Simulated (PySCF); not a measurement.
Compound: C7H10.
Numbering: `[CH2:1]=[CH:2][CH:3]([CH:4]=[CH2:5])[CH:6]=[CH2:7]` (hydrogens: H8, H9 on C1; H10 on C2; H11 on C3; H12 on C4; H13, H14 on C5; H15 on C6; H16, H17 on C7)

The same species was optimised twice, with GFN2-xTB and with PBE0-D3(BJ)/def2-SVP (PySCF), and the same property calculations (PySCF, gas phase) were run on both structures.

| coordinate | GFN2-xTB | PBE0-D3(BJ)/def2-SVP | change |
| --- | --- | --- | --- |
| C4=C5 (Å) | 1.319 | 1.333 | +0.014 |
| C1=C2 (Å) | 1.319 | 1.332 | +0.013 |
| C6=C7 (Å) | 1.319 | 1.332 | +0.013 |
| C2–C3 (Å) | 1.506 | 1.509 | +0.003 |
| C3–C4 (Å) | 1.509 | 1.512 | +0.003 |
| C3–C6 (Å) | 1.501 | 1.503 | +0.002 |
| C2–C3–C6 (°) | 109.0 | 110.1 | +1.1 |
| C2–C3–C4 (°) | 108.8 | 109.7 | +0.9 |
| C3–C6–C7 (°) | 124.3 | 125.2 | +0.9 |
| C3–C4–C5 (°) | 125.5 | 126.1 | +0.6 |
| C1–C2–C3 (°) | 124.6 | 125.0 | +0.4 |
| C4–C3–C6 (°) | 112.6 | 113.0 | +0.4 |
| C1–C2–C3–C4 (°) | 117 | 116 | -1 |
| C2–C3–C4–C5 (°) | 131 | 132 | +1 |
| C2–C3–C6–C7 (°) | 123 | 122 | -1 |

Rotational constants: A = 3116, B = 2211, C = 1414 MHz (GFN2-xTB) against A = 3062, B = 2174, C = 1389 MHz (PBE0-D3(BJ)/def2-SVP). Point groups within 0.08 Å: C1 and C1.

On the GFN2-xTB structure: isotropic polarisability (au) 85.1 [CAM-B3LYP/def2-SVPD]; HOMO (eV) -8.76 [CAM-B3LYP/def2-SVPD]; LUMO (eV) 0.81 [CAM-B3LYP/def2-SVPD]; dipole (D) 0.07 [CAM-B3LYP/def2-SVPD]; HOMO (eV) -7.42 [PBE0/pcSseg-1]; LUMO (eV) -0.22 [PBE0/pcSseg-1]; dipole (D) 0.05 [PBE0/pcSseg-1]; GIAO shielding of C1/C5/C7 (mean) (ppm) 65.0 [PBE0/pcSseg-1]; GIAO shielding of C2/C4/C6 (mean) (ppm) 38.1 [PBE0/pcSseg-1]; GIAO shielding of C3 (ppm) 126.5 [PBE0/pcSseg-1].

What do these properties become on the PBE0-D3(BJ)/def2-SVP structure?

| property | level | on GFN2-xTB | on PBE0-D3(BJ)/def2-SVP | change |
| --- | --- | --- | --- | --- |
| isotropic polarisability (au) | CAM-B3LYP/def2-SVPD | 85.1 | 87.1 | +2.0 |
| HOMO (eV) | CAM-B3LYP/def2-SVPD | -8.76 | -8.73 | +0.03 |
| LUMO (eV) | CAM-B3LYP/def2-SVPD | 0.81 | 0.74 | -0.07 |
| dipole (D) | CAM-B3LYP/def2-SVPD | 0.07 | 0.09 | +0.02 |
| energy, GFN2-xTB geometry as zero (kcal/mol) | CAM-B3LYP/def2-SVPD | 0.0 | -1.1 | -1.1 |
| HOMO (eV) | PBE0/pcSseg-1 | -7.42 | -7.38 | +0.04 |
| LUMO (eV) | PBE0/pcSseg-1 | -0.22 | -0.30 | -0.08 |
| dipole (D) | PBE0/pcSseg-1 | 0.05 | 0.07 | +0.02 |
| energy, GFN2-xTB geometry as zero (kcal/mol) | PBE0/pcSseg-1 | 0.0 | -0.7 | -0.7 |
| GIAO shielding of C1/C5/C7 (mean) (ppm) | PBE0/pcSseg-1 | 65.0 | 61.2 | -3.8 |
| GIAO shielding of C2/C4/C6 (mean) (ppm) | PBE0/pcSseg-1 | 38.1 | 35.6 | -2.5 |
| GIAO shielding of C3 (ppm) | PBE0/pcSseg-1 | 126.5 | 126.0 | -0.5 |

The heavy atoms differ by 0.019 Å rms after alignment. Among bonds between heavy atoms C1=C2, C4=C5 and C6=C7 change most and about equally (+0.013 to +0.014 Å). Changes are differences of the printed values. Neither structure is proved a minimum here.

Conformer computed: `[CH2:1]=[CH:2][CH:3]([CH:4]=[CH2:5])[CH:6]=[CH2:7]`: C1–C2–C3–C4 116°, C2–C3–C4–C5 132°, C2–C3–C6–C7 122°.

Wall-clock times with 17 atoms in the input: PBE0/pcSseg-1 NMR shielding (2 runs), 20 to 32 s each; PBE0-D3(BJ)/def2-SVP geometry optimisation, 40 s; TDDFT CAM-B3LYP/def2-SVPD (2 runs), 60 s to 3.8 min each. They ran on one thread (processor not recorded). Each time covers all that its run computed.
